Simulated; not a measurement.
A made-up structure of CH₂F₂Si, singlet:

```json
{"atom": "F1", "x (Å)": "1.1298", "y (Å)": "-1.4131", "z (Å)": "-0.8992"}
{"atom": "C2", "x (Å)": "0.7448", "y (Å)": "-0.1957", "z (Å)": "-0.4862"}
{"atom": "Si3", "x (Å)": "-0.6358", "y (Å)": "0.2144", "z (Å)": "0.4220"}
{"atom": "F4", "x (Å)": "-1.7304", "y (Å)": "-0.8052", "z (Å)": "0.9471"}
{"atom": "H5", "x (Å)": "0.2600", "y (Å)": "-0.8795", "z (Å)": "0.5542"}
{"atom": "H6", "x (Å)": "-0.9307", "y (Å)": "1.5990", "z (Å)": "0.8036"}
```

It is relaxed with PBE-D4/def2-SVP and then PBE0-D4/def2-TZVP. Atoms count as bonded within 1.22 times the sum of their covalent radii (H–H: 0.88 Å). The end point is not checked to be a true minimum.

(1) Does its bonding change? (Judge from chemistry; the calculation decides.)

## Answers

(1) By the calculation: Yes. Formed: C2–H5; broken: Si3–H5.

Where it ends: The first stage lowers the energy by 3.24 eV in 15 steps. It ends as CH₂F₂Si ([F][CH][SiH][F]):
| atom | x (Å) | y (Å) | z (Å) |
| --- | --- | --- | --- |
| F1 | 1.4284 | -0.3989 | -0.9286 |
| C2 | 0.4815 | -0.7975 | -0.0523 |
| Si3 | -0.7809 | 0.2284 | 0.4651 |
| F4 | -1.8603 | -0.3093 | 1.4988 |
| H5 | 0.6101 | -1.8226 | 0.2797 |
| H6 | -1.0412 | 1.6198 | 0.0788 |

Labels in which every atom is bracketed show which atoms are joined, not bond orders.

For scale, one of the runs: PBE0-D4/def2-TZVP relaxation, 142 basis functions, launched by `dft run in.yaml --threads 2 --pin off --events-out ev --progress --plain --max-ram 4352MiB`. Hardware: 2 CPU threads of an Arm Neoverse V1, shared host. Wall time about 22 s.
